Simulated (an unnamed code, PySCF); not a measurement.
Noncovalent pair: GeH4 (SMILES [GeH4]) (first 5 atoms) with CH6Si (SMILES C[SiH3]); geometry from B3LYP-D3(BJ)/def2-TZVP, rigid monomers moved along the line of their centres of mass till Ge1···H10 is 4.35 Å.
(charge 0, multiplicity 1):
```xyz
13

Ge     0.18698    -0.15006     0.20539
H      0.70287    -1.19527     1.20463
H      0.86881    -0.35826    -1.15467
H      0.49695     1.25767     0.73187
H     -1.33267    -0.31166     0.04504
C     -1.36738     0.39608     5.17951
Si     0.38381    -0.00414     5.72220
H     -1.52997     1.47501     5.15464
H     -2.09264    -0.03901     5.86966
H     -1.57535     0.00018     4.18441
H      1.37380     0.65143     4.83511
H      0.62076    -1.46753     5.68607
H      0.61382     0.47256     7.10822
```

Quantity: the interaction energy.

Interaction energies are E(AB) − E(A) − E(B) at the monomers' geometry in the complex; basis-set methods are counterpoise corrected.

Correlated levels freeze the cores. Filled d and f shells under p-block atoms count as core. CBS: X⁻³ extrapolation of the correlation energy, Hartree–Fock from the larger set.

Programs: the unnamed code with Gaussian orbitals; PySCF for the dispersion terms. Each number belongs to the level named beside it.

Costs are ratios of core time to PBE/def2-TZVPPD (roughly 11 s), for whole runs (searches for the state included, and forces where a run took them) on one shared machine, so rough; each difference counts from -15.5 meV (MP2/CBS(def2-SVPD, def2-TZVPPD) + ΔCCSD(T)/def2-SVPD, a level with limits of its own).

| level | basis functions | cost |
|---|---|---|
| MP2/def2-TZVPPD | 309 | ×0.8 |
| PBE/def2-TZVPPD | 309 | ×1 |
| PBE-D3(BJ)/def2-TZVPPD | 309 | ×1 |
| B3LYP/def2-TZVPPD | 309 | ×2 |
| B3LYP-D3(BJ)/def2-TZVPPD | 309 | ×2 |
| PBE0/def2-TZVPPD | 309 | ×2 |
| PBE0-D3(BJ)/def2-TZVPPD | 309 | ×2 |
| r2SCAN/def2-TZVPPD | 309 | ×2 |
| r2SCAN-D3(BJ)/def2-TZVPPD | 309 | ×2 |
| wB97X-V/def2-TZVPPD | 309 | ×3 |
| wB97M-V/def2-TZVPPD | 309 | ×4 |
| CCSD(T)/def2-SVPD | 162 | ×5 |

Each difference (meV): MP2/def2-TZVPPD 1.1; PBE/def2-TZVPPD 9.9; PBE-D3(BJ)/def2-TZVPPD -8.1; B3LYP/def2-TZVPPD 23.2; B3LYP-D3(BJ)/def2-TZVPPD -2.5; PBE0/def2-TZVPPD 11.9; PBE0-D3(BJ)/def2-TZVPPD -7.7; r2SCAN/def2-TZVPPD 11.2; r2SCAN-D3(BJ)/def2-TZVPPD -1.6; wB97X-V/def2-TZVPPD -0.5; wB97M-V/def2-TZVPPD -0.7; CCSD(T)/def2-SVPD 0.8.
